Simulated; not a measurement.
Species: Md69+. Configuration: [Ar] 3d10 4s2 4p1 7s1 (not the ground configuration).

Method: Dirac Kohn-Sham, PBE, spin-unpolarised, spherical densities, point nucleus; open shells are shared between the two j in proportion to 2j + 1; computed with a radial shooting solver on a logarithmic mesh with Libxc functionals.

Energy parts (hartree):
total: -31345.1562
kinetic: 42181.6144
electron-nucleus: -77775.9189
Hartree: 4633.8123
exchange-correlation: -384.6640

Orbitals (lengths in bohr, moments of r in powers of bohr; r(90%) holds 90 % of the orbital's charge):
[
 {"orbital": "1s1/2", "occ.": "2", "eigenvalue (hartree)": "-5547.954", "<r>": "0.01177", "r(90%)": "0.0221"},
 {"orbital": "2s1/2", "occ.": "2", "eigenvalue (hartree)": "-1211.583", "<r>": "0.04843", "r(90%)": "0.0773"},
 {"orbital": "2p1/2", "occ.": "2", "eigenvalue (hartree)": "-1177.450", "<r>": "0.03866", "r(90%)": "0.0664"},
 {"orbital": "2p3/2", "occ.": "4", "eigenvalue (hartree)": "-949.6145", "<r>": "0.05015", "r(90%)": "0.0816"},
 {"orbital": "3s1/2", "occ.": "2", "eigenvalue (hartree)": "-431.9100", "<r>": "0.1249", "r(90%)": "0.185"},
 {"orbital": "3p1/2", "occ.": "2", "eigenvalue (hartree)": "-417.1320", "<r>": "0.1165", "r(90%)": "0.177"},
 {"orbital": "3p3/2", "occ.": "4", "eigenvalue (hartree)": "-361.0319", "<r>": "0.1357", "r(90%)": "0.203"},
 {"orbital": "3d3/2", "occ.": "4", "eigenvalue (hartree)": "-339.8754", "<r>": "0.1161", "r(90%)": "0.179"},
 {"orbital": "3d5/2", "occ.": "6", "eigenvalue (hartree)": "-328.9886", "<r>": "0.1215", "r(90%)": "0.186"},
 {"orbital": "4s1/2", "occ.": "2", "eigenvalue (hartree)": "-213.0968", "<r>": "0.2474", "r(90%)": "0.351"},
 {"orbital": "4p1/2", "occ.": "0.333333", "eigenvalue (hartree)": "-206.5732", "<r>": "0.2418", "r(90%)": "0.348"},
 {"orbital": "4p3/2", "occ.": "0.666667", "eigenvalue (hartree)": "-186.6355", "<r>": "0.2686", "r(90%)": "0.384"},
 {"orbital": "7s1/2", "occ.": "1", "eigenvalue (hartree)": "-59.59588", "<r>": "0.8756", "r(90%)": "1.19"}
]

The highest occupied level is 7s1/2 at -1621.7 eV. Summed over all electrons, <r^2> = 1.412 bohr^2, which gives a Langevin (diamagnetic) susceptibility term of -1.12 x 10^-6 cm^3/mol. The density falls to 0.001 e/bohr^3 at r = 1.54 bohr.

Run time: the run behind this took 0.1 s (wall time) on one thread (processor not recorded).
